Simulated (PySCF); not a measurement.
C4H12Al2Cl2, singlet, at a GFN2-xTB geometry (such geometries of metal compounds can be far from the true shape); M062X/STO-3G run with PySCF.

The PySCF input:
```python
from pyscf import gto, scf, dft

mol = gto.M(
    atom='''
Al    1.598550   -0.030573    0.004640
Al   -1.613369    0.001555    0.004729
Cl    0.007310    1.527782   -0.003867
C     2.389943   -0.031380    1.827676
H     3.011982   -0.915116    2.000758
H     1.655908   -0.009313    2.641937
H     3.048602    0.828156    1.986199
C     2.391369   -0.040965   -1.817664
H     3.037697   -0.909686   -1.976288
H     3.026068    0.833939   -1.989833
H     1.657377   -0.052052   -2.632178
Cl   -0.022529   -1.556797    0.011291
C    -2.405116    0.017061    1.827479
H    -3.052917   -0.848742    1.996461
H    -3.038505    0.894836    1.988878
H    -1.671458    0.014529    2.642337
C    -2.410442   -0.002960   -1.815679
H    -3.061301   -0.869066   -1.970917
H    -1.680285   -0.017792   -2.633478
H    -3.042230    0.874391   -1.985472
''',
    basis='sto-3g',
    charge=0,
    spin=0,
    verbose=4,
)

mf = dft.RKS(mol)
mf.xc = 'm062x'
mf.conv_tol = 1e-7
mf.kernel()
```

### Question
Write the output that PySCF gives for this input, abridged.

### Answer

```
PySCF version 2.14.0

[INPUT] verbose = 4
[INPUT] num. atoms = 20
[INPUT] num. electrons = 96
[INPUT] charge = 0
[INPUT] spin (= nelec alpha-beta = 2S) = 0
[INPUT] symmetry False subgroup None
[INPUT] Mole.unit = angstrom
[INPUT] Symbol           X                Y                Z      unit          X                Y                Z       unit  Magmom
[...]
nuclear repulsion = 732.491303078922
number of shells = 44
number of NR pGTOs = 204
number of NR cGTOs = 68
basis = sto-3g
ecp = {}

******** <class 'pyscf.dft.rks.RKS'> ********
method = RKS
initial guess = minao
damping factor = 0
level_shift factor = 0
DIIS = <class 'pyscf.scf.diis.CDIIS'>
diis_start_cycle = 1
diis_space = 8
diis_damp = 0
SCF conv_tol = 1e-07
SCF conv_tol_grad = None
SCF max_cycles = 50
direct_scf = True
direct_scf_tol = 1e-13
XC library pyscf.dft.libxc version 7.1.2
    S. Lehtola, C. Steigemann, M. J. T. Oliveira, and M. A. L. Marques,  SoftwareX 7, 1–5 (2018)
XC functionals = m062x
    Y. Zhao and D. G. Truhlar,  Theor. Chem. Acc. 120, 215 (2008)
    Y. Zhao and D. G. Truhlar,  Theor. Chem. Acc. 120, 215 (2008)
radial grids:
    Treutler-Ahlrichs [JCP 102, 346 (1995); DOI:10.1063/1.469408] (M4) radial grids

becke partition: Becke, JCP 88, 2547 (1988); DOI:10.1063/1.454033
pruning grids: <function nwchem_prune>
grids dens level: 3
symmetrized grids: False
atomic radii adjust function: <function treutler_atomic_radii_adjust>
small_rho_cutoff = 0
Set gradient conv threshold to 0.000316228
Initial guess from minao.
tot grids = 250288
init E= -1547.03278157565
[...]
cycle= 1 E= -1547.45842636959  delta_E= -0.426  |g|= 0.461  |ddm|= 4.97
[...]
cycle= 2 E= -1547.5118936905  delta_E= -0.0535  |g|= 0.271  |ddm|= 1.07
[...]
cycle= 3 E= -1547.5354028199  delta_E= -0.0235  |g|= 0.0258  |ddm|= 0.411
[...]
cycle= 4 E= -1547.53563834083  delta_E= -0.000236  |g|= 0.00361  |ddm|= 0.0451
[...]
cycle= 5 E= -1547.53564467588  delta_E= -6.34e-06  |g|= 0.000514  |ddm|= 0.00882
[...]
cycle= 6 E= -1547.53564477299  delta_E= -9.71e-08  |g|= 2.1e-05  |ddm|= 0.000968
[...]
Extra cycle  E= -1547.53564477328  delta_E= -2.9e-10  |g|= 4.98e-06  |ddm|= 5.92e-05
converged SCF energy = -1547.53564477328
```
